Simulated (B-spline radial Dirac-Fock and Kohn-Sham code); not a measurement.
# What relativity does to the binding energies of Cm⁷⁶⁺

System: curium as Cm⁷⁶⁺ in the configuration [Ar] 3d2.

Both columns are ΔSCF binding energies of the configuration average from a radial finite-basis atomic code: non-relativistic Hartree-Fock with a point nucleus, and Dirac-Fock with a finite nucleus and the Coulomb interaction alone, averaged over the two j levels with weights 2j+1.

```
shell  Hartree-Fock (eV)  Dirac-Fock (eV)  shift (eV)  shift (%)
   1s           116740.8         135680.7   +18939.93     +16.22
   2s            25578.6          31041.4    +5462.77     +21.36
   2p            25005.8          27013.4    +2007.66      +8.03
   3s            10370.1          12021.6    +1651.55     +15.93
   3p            10116.3          10840.2     +723.96      +7.16
   3d             9767.5           9874.4     +106.88      +1.09
```

Relativity binds 1s, 2s, 2p, 3s, 3p, 3d more strongly, among those listed most of all 2s in relative terms.

Values without a named source are computed, but for edge energies of neutral atoms, which are taken from tables.
